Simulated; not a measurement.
Frontier orbitals of C$_{3}$H$_{8}$OSi, SMILES `CC[SiH]1CO1`.

```xyz
13

C    -1.5760    0.4134    1.1764
C    -0.5343    0.8693    0.1537
Si    0.9009   -0.3016    0.0108
C     1.6407   -0.8211   -1.5521
O     0.6788   -1.7016   -0.8598
H    -2.3956    1.1316    1.2539
H    -1.1399    0.3059    2.1731
H    -2.0069   -0.5515    0.8999
H    -0.9827    0.9715   -0.8392
H    -0.1433    1.8576    0.4223
H     1.6499   -0.4572    1.2823
H     2.6393   -1.2502   -1.6093
H     1.2692   -0.4661   -2.5120
```

Charge 0, multiplicity 1. The structure was optimised at the PBE0-D4/def2-TZVP level. It is one conformer, not always the lowest. Basis def2-TZVPP, the Gaussian-basis code of the program.

Orbital energies of one run (eV). Highest occupied ones, from the top: -6.30, -6.64, -7.95, -8.90, -9.32, -9.74, -10.38, -11.16, -11.33, -11.74, -12.87, -16.29, -16.54, -20.07. Empty: -0.49, 0.94, 1.10, 1.83, 2.23, 2.32.

**Question.** Which functional gave them?
A. ωB97M-V
B. r2SCANh
C. CAM-B3LYP
D. r2SCAN

**Answer.** D. HOMO energies: r2SCAN -6.30, CAM-B3LYP -8.72, ωB97M-V -9.59, r2SCANh -6.77 eV.

Wall-clock times of runs on this molecule (13 atoms): PBE0-D4/def2-TZVPP single point, 3.2 s; B97M-V/def2-TZVPP single point, 9.5 s; PBE0-D4/def2-TZVP relaxation, 35 s; PBE0-D4/def2-TZVP vibrational analysis, 3.1 min. They ran on 4 threads of Arm Neoverse V1. The hosts were shared, so the times are rough. The program was a development build.
